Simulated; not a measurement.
Correlation energies from several functionals, in hartree. Species: Pd36+ [Ne]; H 1s1; P3+ [Ne] 3s2; Tb4+ [Xe] 4f7; Rn [Rn]. All-electron calculation, non-relativistic Kohn-Sham, exchange-only PBE, spin-polarised, spherical densities, point nucleus. Program: a radial shooting solver on a logarithmic mesh with Libxc functionals. Every spin shell is full or empty, so the densities are truly spherical. Functionals are evaluated on that one density, not self-consistently.

| functional | Pd36+ | H | P3+ | Tb4+ | Rn |
|---|---|---|---|---|---|
| PW92 | -1.2764 | -0.021905 | -1.0000 | -6.2266 | -8.9884 |
| VWN5 | -1.2806 | -0.021864 | -1.0048 | -6.2533 | -9.0239 |
| PBE | -0.44250 | -0.0056346 | -0.44061 | -3.5440 | -5.3197 |
| PBEsol | -0.53069 | -0.0075831 | -0.52353 | -3.9900 | -5.9489 |
| P86 | -0.74649 | -0.0023198 | -0.50690 | -4.0012 | -5.9793 |
| PW91 | -0.54039 | -0.0062502 | -0.49070 | -3.8240 | -5.7026 |
| AM05 | -1.1570 | -0.019126 | -0.90084 | -5.8380 | -8.4779 |
| OP (B88) | -0.51094 | 0 | -0.49133 | -3.1725 | -4.5763 |
| TPSS | -0.44649 | 0 | -0.44541 | -3.5452 | -5.3176 |
| revTPSS | -0.45217 | 0 | -0.45722 | -3.5782 | -5.3633 |
| SCAN | -0.43324 | 0 | -0.44702 | -3.5675 | -5.3434 |
| B95 | -0.69530 | 0 | -0.53637 | -4.4064 | -6.6030 |

Cost: 5 timed runs behind this needed 0.06 to 0.31 s of wall time each (median 0.12 s), on one thread (processor not recorded).
